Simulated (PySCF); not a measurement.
## Peak assignment

Molfile (atoms numbered from 1):
```
C5H14O2Si
     RDKit          3D

 22 21  0  0  0  0  0  0  0  0999 V2000
    2.3504   -0.1625   -1.1360 C   0  0  0  0  0  0  0  0  0  0  0  0
    1.7760    0.2469    0.2173 C   0  0  0  0  0  0  0  0  0  0  0  0
   -0.0918   -0.0848    0.3729 Si  0  0  0  0  0  4  0  0  0  0  0  0
   -0.7591    0.5183    2.0578 C   0  0  0  0  0  0  0  0  0  0  0  0
   -0.2336   -1.6877    0.1600 O   0  0  0  0  0  0  0  0  0  0  0  0
   -1.4062   -2.4393    0.0083 C   0  0  0  0  0  0  0  0  0  0  0  0
   -0.9651    0.5845   -0.8426 O   0  0  0  0  0  0  0  0  0  0  0  0
   -1.1173    1.9378   -1.1609 C   0  0  0  0  0  0  0  0  0  0  0  0
    2.2081   -1.2279   -1.2923 H   0  0  0  0  0  0  0  0  0  0  0  0
    1.8484    0.3669   -1.9426 H   0  0  0  0  0  0  0  0  0  0  0  0
    3.4157    0.0586   -1.1898 H   0  0  0  0  0  0  0  0  0  0  0  0
    2.3193   -0.2765    1.0027 H   0  0  0  0  0  0  0  0  0  0  0  0
    1.9630    1.3106    0.3756 H   0  0  0  0  0  0  0  0  0  0  0  0
   -0.3349   -0.0495    2.8798 H   0  0  0  0  0  0  0  0  0  0  0  0
   -0.5295    1.5647    2.2362 H   0  0  0  0  0  0  0  0  0  0  0  0
   -1.8398    0.4101    2.1100 H   0  0  0  0  0  0  0  0  0  0  0  0
   -1.9601   -2.4781    0.9494 H   0  0  0  0  0  0  0  0  0  0  0  0
   -1.1176   -3.4500   -0.2828 H   0  0  0  0  0  0  0  0  0  0  0  0
   -2.0455   -2.0057   -0.7618 H   0  0  0  0  0  0  0  0  0  0  0  0
   -1.7767    2.0036   -2.0272 H   0  0  0  0  0  0  0  0  0  0  0  0
   -1.5601    2.4889   -0.3280 H   0  0  0  0  0  0  0  0  0  0  0  0
   -0.1539    2.3907   -1.4068 H   0  0  0  0  0  0  0  0  0  0  0  0
  1  2  1  0
  2  3  1  0
  3  4  1  0
  3  5  1  0
  5  6  1  0
  3  7  1  0
  7  8  1  0
  1  9  1  0
  1 10  1  0
  1 11  1  0
  2 12  1  0
  2 13  1  0
  4 14  1  0
  4 15  1  0
  4 16  1  0
  6 17  1  0
  6 18  1  0
  6 19  1  0
  8 20  1  0
  8 21  1  0
  8 22  1  0
M  END
```

[PySCF 2.14.0 with density-fitted response routines: GFN2-xTB geometry; NMR shieldings at PBE0/pcSseg-1/GIAO; in vacuum; non-relativistic; rapidly exchanging positions averaged; a single conformation]

References, each an isolated molecule treated in the same way: 13C, 1H vs TMS.

**Question.** Assign these signals to the numbered atoms. 13C{1H} NMR (computed): δ 52.0, 10.3, 8.3, -4.4.

**Answer.** 
52.0 → C6/C8, methyl carbon bonded to O: pulled downfield by the heteroatom
10.3 → C2, sp3 CH2 bonded to Si: an electropositive neighbour leaves it electron-rich and shielded
8.3 → C1, methyl carbon: a saturated carbon with 1 carbon neighbour and no heteroatom attached
-4.4 → C4, methyl carbon bonded to Si: an electropositive neighbour leaves it electron-rich and shielded

**Question.** Assign these signals to the numbered atoms. 1H NMR (400 MHz, computed): δ 3.79 (s, 6H), 1.03 (t, 3H), 0.42 (q, 2H), -0.05 (s, 3H).

**Answer.** 
| δ (ppm) | atoms | environment | reason |
| --- | --- | --- | --- |
| 3.79 | H17/H18/H19/H20/H21/H22 | hydrogen on a methyl carbon bonded to O | its carbon carries O, hence the downfield position |
| 1.03 | H9/H10/H11 | hydrogen on a methyl carbon | – |
| 0.42 | H12/H13 | hydrogen on an sp3 CH2 bonded to Si | an electropositive neighbour shields it, as in TMS itself |
| -0.05 | H14/H15/H16 | hydrogen on a methyl carbon bonded to Si | an electropositive neighbour shields it, as in TMS itself |

Shifts are as computed. Against solution values, carbons near 30 ppm lie about +3 ppm off and those near 130 ppm about +5 ppm. Of 1211 compounds with measured shifts, 218 miss one by over three times the rms of a fit or turn the order of signals round; such compounds aren't used in these exercises. No couplings were computed; multiplicities are counted from neighbouring protons, with m where these are inequivalent, close in shift, in a saturated or five-membered ring or joined by F or P, and br s for small geminal =CH2 splittings.

The PBE0/pcSseg-1 NMR shielding run behind this (22 atoms in its input) took 29 s on one thread of Intel Xeon 6975P-C, with a peak memory of 1 GiB. The host was shared, so the time is rough.
